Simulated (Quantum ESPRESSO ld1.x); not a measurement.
Fm XXII, 79 electrons, occupied as [Xe] 4f14 5d10 6s1.

Method: Dirac Kohn-Sham, PBEsol, spin-unpolarised, spherical densities, point nucleus; computed with ld1.x of Quantum ESPRESSO 7.5.

Energy parts (hartree):
total: -34770.67
kinetic: 45137.48
electron-nucleus: -90716.91
Hartree: 11342.30
exchange-correlation: -533.54

Orbitals (lengths in bohr, moments of r in powers of bohr; <r^-3> diverges for s and p1/2):
orbital  occ.  eigenvalue (hartree)  <r^-3>      <r>      <r^2>  small-component weight
1s1/2       2              -5255.50       -  0.01197  0.0002040                1.56e-01
2s1/2       2              -1028.43       -  0.04937   0.002965                3.74e-02
2p1/2       2              -994.260       -  0.03949   0.002004                3.75e-02
2p3/2       4              -779.171   48030  0.05090   0.003161                3.05e-02
3s1/2       2              -279.571       -   0.1292    0.01928                1.30e-02
3p1/2       2              -264.165       -   0.1208    0.01718                1.29e-02
3p3/2       4              -213.498   12370   0.1412    0.02320                1.09e-02
3d3/2       4              -190.171    2220   0.1211    0.01722                1.07e-02
3d5/2       6              -180.457    1619   0.1270    0.01879                1.03e-02
4s1/2       2              -87.3783       -   0.2783    0.08763                4.89e-03
4p1/2       2              -80.3000       -   0.2754    0.08651                4.78e-03
4p3/2       4              -66.4632    3440   0.3139     0.1120                3.98e-03
4d3/2       4              -55.5471   591.6   0.3072     0.1087                3.76e-03
4d5/2       6              -53.0876   418.7   0.3182     0.1163                3.58e-03
4f5/2       6              -38.7406   109.2   0.2998     0.1043                3.25e-03
4f7/2       8              -38.0520   101.0   0.3050     0.1077                3.17e-03
5s1/2       2              -32.9907       -   0.5556     0.3447                1.77e-03
5p1/2       2              -30.0212       -   0.5694     0.3633                1.68e-03
5p3/2       4              -26.1689   972.2   0.6386     0.4560                1.41e-03
5d3/2       4              -21.7527   153.3   0.6757     0.5140                1.24e-03
5d5/2       6              -21.1218   108.6   0.6951     0.5434                1.19e-03
6s1/2       1              -16.4508       -    1.009      1.130                7.35e-04

The highest occupied level is 6s1/2 at -447.65 eV. Summed over all electrons, <r^2> = 13.47 bohr^2, which gives a Langevin (diamagnetic) susceptibility term of -10.7 x 10^-6 cm^3/mol. The density falls to 0.001 e/bohr^3 at r = 1.85 bohr. For comparison, the ionisation energy in NIST's Atomic Spectra Database is 453 eV (theoretical). In exact Kohn-Sham theory the highest level is minus the ionisation energy, but local and semilocal functionals leave it too shallow, through self-interaction and a potential that decays too fast; potentials with the right tail come closer.

Beside tabulated values, note that spin-unpolarised runs miss the spin-polarisation part of the exchange energy of open shells.

Cost: the calculation behind this took 0.98 s on one thread (processor not recorded).
